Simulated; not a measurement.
Reactions of H7NSi2Zn, SMILES `[SiH3][N]([SiH3])[ZnH]`.

Computed with an electronic-structure code on PBE0-D4/def2-TZVP structures; ΔE is electronic, products minus reactants. CBS: MP2 limit from def2 TZ/QZ plus the TZ coupled-cluster correction, frozen cores. This one scheme is used for every species. DFT in def2-TZVPP. For Ga, Ge outer-core shells are correlated without core-valence functions, which leaves a few kJ/mol of doubt a bond. Scalar relativity is left out up to krypton. One conformer a species, not always the lowest.

| reaction | PBE0-D4 (kJ/mol) | CCSD/CBS(def2) (kJ/mol) | ωB97M-V (kJ/mol) | ωB97X-V (kJ/mol) |
| --- | --- | --- | --- | --- |
| `[SiH3][N]([SiH3])[ZnH]` + `NCC1BN1` → `[NH2][Zn][N]([SiH3])[SiH3]` + `CC1BN1` | -76 | -87 | -78 | -78 |
| `[SiH3][N]([SiH3])[ZnH]` + `O[SiH3]` → `[SiH3][O][ZnH]` + `[SiH3]N[SiH3]` | -23 | -29 | -27 | -30 |
| `[SiH3][N]([SiH3])[ZnH]` + `OBN[SiH2]O` → `O[SiH2][NH][ZnH]` + `OBN([SiH3])[SiH3]` | 2 | 0 | -3 | -2 |
| `[SiH3][N]([SiH3])[ZnH]` + `[SiH3][N]([SiH3])[GeH3]` → `[SiH3][N]([SiH3])[Zn][N]([SiH3])[SiH3]` + GeH₄ | -22 | -25 | -18 | -21 |
| `[SiH3][N]([SiH3])[ZnH]` + CH₃SH → `C[S][ZnH]` + `[SiH3]N[SiH3]` | -40 | -36 | -37 | -36 |
| `[SiH3][N]([SiH3])[ZnH]` + `[NH2][Zn][O]CF` → `FC[O][ZnH]` + `[NH2][Zn][N]([SiH3])[SiH3]` | -5 | -4 | -6 | -5 |
| `[SiH3][N]([SiH3])[ZnH]` + `Cl[BH][GaH2]` → `Cl[BH][ZnH]` + `[SiH3][N]([SiH3])[GaH2]` | -7 | -7 | -10 | -8 |
| `[SiH3][N]([SiH3])[ZnH]` + CH₃NH₂ → `C[NH][ZnH]` + `[SiH3]N[SiH3]` | 37 | 38 | 35 | 34 |

(1) Give the CCSD(T)/CBS values in the same order. (Estimate.)

Largest T1 diagnostic: 0.016, for `[SiH3][O][ZnH]`.

Results:

(1) The program gave: -87, -26, 0, -26, -34, -4, -8, 39 kJ/mol.

Wall times of runs on species here (5 to 19 atoms): PBE0-D4/def2-TZVPP single point (22 runs), 0.35 to 7 s each on 2 to 4 threads, plus one NVIDIA H100 GPU for one of the runs; PBE0-D4/def2-TZVP vibrational analysis (17 runs), 7.5 s to 5.3 min each on 2 to 4 threads, plus one NVIDIA H100 GPU for one of the runs. They ran on various AMD EPYC, Arm Neoverse and Intel Xeon processors (where recorded). Some hosts and some GPUs were shared, so the times are rough. The program was a development build.
